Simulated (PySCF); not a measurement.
Ionisation energy along the 11-electron series

Calculated with PySCF 2.14 and a two-component X2C-1e Hamiltonian (Gaussian nucleus, no Breit or QED terms), each ion in its own even-tempered basis scaled to its charge; GMP2 freezes 1s2 and drops the highest virtual spinors. Values in eV. NIST values: (m) measured, (s) semi-empirical, (t) theoretical.

```csv
ion,configuration,GHF (spin-free),GMP2 (spin-free),GHF (screened spin-orbit),GMP2 (screened spin-orbit),NIST
Rf⁹³⁺,[Ne] 3s1,16698.9,16699.9,16692.6,16693.6,16700 ± 400 (t)
Db⁹⁴⁺,[Ne] 3s1,17128.3,17129.3,17121.4,17122.4,17100 ± 400 (t)
Sg⁹⁵⁺,[Ne] 3s1,17566.8,17567.8,17559.5,17560.5,17500 ± 400 (t)
```

Between Z = 104 and Z = 106 the GMP2 (screened spin-orbit) value grows as Z to the power 2.66.
